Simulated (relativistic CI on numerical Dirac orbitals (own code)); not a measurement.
## What each ingredient does to the levels of Ts XVIII

Base calculation: Dirac-Coulomb-Breit CI, orbitals from a KLI potential per configuration, model QED (radiative potential, 1s self-energy scaled to tabulated hydrogen-like ionisation energies up to Z = 110 and extrapolated), unscaled Slater integrals.

Configurations in the expansion (outside the closed core [Xe] 4f14 5d10): 5f14 6s2 6p6, 5f14 6s2 6p5 6d, 5f14 6s2 6p5 6f, 5f14 6s 6p6 6d, 5f13 6s2 6p6 5g, 5f14 6s2 6p5 7s, 5f13 6s2 6p6 6d, 5f14 6s2 6p5 6g, 5f14 6s 6p6 6f, 5f14 6s2 6p5 5g, 5f14 6s2 6p5 7p. Double excitations out of closed p, d and f shells are left out; levels of such configurations are missing from the list, as are those of other unlisted configurations, and high levels can miss mixing partners.

The lowest level and the first level of each name with at least 55 % of one term (blank where a level has no safe partner in the second run):

```
                Level  Base (cm⁻¹)  Shift (cm⁻¹)
    5f14 6s2 6p6 1S_0            0             0
5f14 6s2 6p5 6d 3P°_0       503481         +2926
5f14 6s2 6p5 6d 3P°_1       520425         +2927
5f14 6s2 6p5 6d 3F°_3       530936         +2925
5f14 6s2 6p5 6d 3F°_4       592982         +2926
5f14 6s2 6p5 6d 3D°_3       620043         +2925
5f14 6s2 6p5 6d 1P°_1       666800         +2959
5f14 6s2 6p5 7s 3P°_2       874605         +8136
5f14 6s2 6p5 7s 1P°_1       887712         +8109
5f13 6s2 6p6 6d 3P°_2      1063541         +5325
5f14 6s2 6p5 5g 3F°_2      1133890         +1281
5f13 6s2 6p6 6d 3H°_6      1139240         +3503
5f13 6s2 6p6 6d 3P°_1      1141121         +5324
5f13 6s2 6p6 6d 3H°_4      1144150         +5098
```

At this charge energies of transitions that change n are usually good to better than 1 %, and those within a shell (Δn = 0) to a few per cent.

Task: One thing was changed in a second run, which moved the levels as shown. Which?
A. configuration mixing switched off
B. QED terms removed
C. P86 correlation estimate
D. non-relativistic limit
E. Breit term removed

Result: C. P86 correlation estimate. A correlation estimate moves all levels of a configuration together before mixing; mixed levels move by a weighted share.

LS names give the leading component of a level, which can be under half, so a name can repeat, a term be missing and a line seem to break the LS rules.

Two timed runs behind this took 1.5 s of wall time each, on one thread of Arm Neoverse V1. The hosts were shared with other jobs.
